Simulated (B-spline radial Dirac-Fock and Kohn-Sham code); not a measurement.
X-ray scattering factor of Th³²⁺

System: Th³²⁺, [Kr] 4d10 4f12.

The run's input, task.json:

```json
{"items": [{
  "Z": 90,
  "q": 32,
  "cfg": [[1, 0, 2], [2, 0, 2], [2, 1, 6], [3, 0, 2], [3, 1, 6], [3, 2, 10], [4, 0, 2], [4, 1, 6], [4, 2, 10], [4, 3, 12]],
  "A": 232,
  "rrms": 5.7848,
  "do": ["scatter"],
  "s": [0.0, 0.05, 0.1, 0.15, 0.2, 0.25, 0.3, 0.35, 0.4, 0.45, 0.5, 0.6, 0.7, 0.8, 0.9, 1.0, 1.1, 1.2, 1.4, 1.6, 1.8, 2.0, 2.5, 3.0, 3.5, 4.0, 5.0, 6.0],
  "pz": [0, 0.1, 0.2, 0.3, 0.4, 0.5, 0.6, 0.8, 1.0, 1.2, 1.4, 1.6, 1.8, 2.0, 2.5, 3.0, 4.0, 5.0, 7.0, 10.0, 15.0, 20.0, 30.0, 40.0, 60.0, 100.0],
  "hv_scatter": [8047.8, 10000, 20000, 30000, 50000, 100000, 200000, 1000000]
}]}
```

Run with: `python xray_run.py task.json out`

Calculated with an atomic code on a B-spline grid, using configuration-average Dirac-Fock orbitals. f₀ is the Fourier transform of the spherical electron density, S the Waller-Hartree incoherent function, and s = sin θ/λ.

| s (Å⁻¹) | f₀ | S |
| --- | --- | --- |
| 0 | 58.000 | 0.000 |
| 0.05 | 57.914 | 0.061 |
| 0.1 | 57.659 | 0.242 |
| 0.15 | 57.237 | 0.541 |
| 0.2 | 56.653 | 0.951 |
| 0.25 | 55.916 | 1.466 |
| 0.3 | 55.034 | 2.076 |
| 0.35 | 54.019 | 2.771 |
| 0.4 | 52.882 | 3.541 |
| 0.45 | 51.637 | 4.375 |
| 0.5 | 50.299 | 5.260 |
| 0.6 | 47.399 | 7.141 |
| 0.7 | 44.303 | 9.104 |
| 0.8 | 41.125 | 11.082 |
| 0.9 | 37.969 | 13.025 |
| 1 | 34.923 | 14.901 |
| 1.1 | 32.054 | 16.695 |
| 1.2 | 29.411 | 18.400 |
| 1.4 | 24.904 | 21.557 |
| 1.6 | 21.442 | 24.427 |
| 1.8 | 18.891 | 27.067 |
| 2 | 17.036 | 29.510 |
| 2.5 | 14.090 | 34.776 |
| 3 | 11.969 | 38.838 |
| 3.5 | 10.029 | 41.885 |
| 4 | 8.339 | 44.224 |
| 5 | 6.082 | 47.629 |
| 6 | 4.984 | 50.009 |

f₀ starts at the number of electrons, 58, and has fallen to half at s ≈ 1.22 Å⁻¹. The sum of ⟨r²⟩ over the electrons is 4.649 bohr².
